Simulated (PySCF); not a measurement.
Compound: C7H13NSi.
Numbering: `[CH2:1]=[C:2]([SiH2:3]/[N:4]=[CH:5]/[CH3:6])[CH:7]1[CH2:8][CH2:9]1`

Structure used (GFN2-xTB), in Å, numbered top down from 1:
```xyz
22
C7H13NSi angstrom
C      0.3357   -1.7727    0.5149
C      0.8751   -0.6018    0.1862
Si    -0.2063    0.8212   -0.4283
N     -1.8101    0.3584   -0.0246
C     -2.8514    0.1816   -0.6917
C     -4.1363   -0.2321   -0.0627
C      2.3349   -0.4199    0.2960
C      3.0903    0.5231   -0.6002
C      2.9251    0.8515    0.8460
H      0.9311   -2.6050    0.8630
H     -0.7259   -1.9402    0.4578
H     -0.0364    2.0652    0.3276
H      0.0560    1.0739   -1.8574
H     -2.8965    0.3170   -1.7823
H     -4.8966    0.5241   -0.2537
H     -4.0100   -0.3616    1.0082
H     -4.4783   -1.1643   -0.5109
H      2.8616   -1.3304    0.5681
H      2.5321    1.1023   -1.3176
H      4.0632    0.2122   -0.9520
H      2.2494    1.6473    1.1141
H      3.7829    0.7696    1.4969
```

Definitions: NICS(0) = −σiso at the ring centroid; NICS(1) = −σiso and NICS(1)zz = −σzz at ±1 Å along the ring normal z. Level: GIAO PBE0/pcSseg-1 (PySCF, non-relativistic, gas phase) on the GFN2-xTB geometry, one conformer.

Ring bond lengths (Å), with Mayer bond orders in brackets: C7–C8 1.504 (0.94), C8–C9 1.492 (0.97), C9–C7 1.506 (0.93).

Task: Give the NICS values of each ring in ppm.

Result: 
| ring | type | NICS(0) | NICS(1), two faces | NICS(1)zz, two faces | rms pucker (Å) | centre to ring atoms, mean (Å) |
| --- | --- | --- | --- | --- | --- | --- |
| C7–C8–C9 | 3-membered carbocycle; formal bonds all single | -42.5 | -8.3 / -7.6 | -24.0 / -24.4 | 0.00 | 0.87 |

Task: What can be read from them?

Result: 
- C7–C8–C9: mean NICS(1)zz -24.2 ppm, shielded. C7, C8, C9 have four or more neighbours, so the value isn't read as a sign of a π ring current. NICS(0) lies 35 ppm below the mean NICS(1).

Task: Give the inner angles of the rings and the Hirshfeld charges of the ring atoms.

Result: 
- C7–C8–C9: C7 59.4° (-0.042 e), C8 60.3° (-0.089 e), C9 60.2° (-0.090 e); sum 180.0° against 180° for a flat convex ring.

Task: What are the shieldings of the ring atoms and their hydrogens in the same run (means over atoms taken as equivalent)?

Result: 
| atoms | environment | σ isotropic (ppm) |
| --- | --- | --- |
| C7 | allylic carbon | 161.6 |
| C8 (×2) | three-membered-ring carbon | 178.5 |
| H18 | methine hydrogen | 30.02 |
| H19 (×2) | methylene hydrogen | 31.09 |
| H20 (×2) | methylene hydrogen | 30.96 |

On an Intel Xeon at 2.50 GHz with one thread, shared host with 64 logical CPUs at a one-minute load of 63, this took 1.8 min of wall time and 1.1 GiB of memory at its peak. This is the whole shielding run at PBE0/pcSseg-1, SCF included.
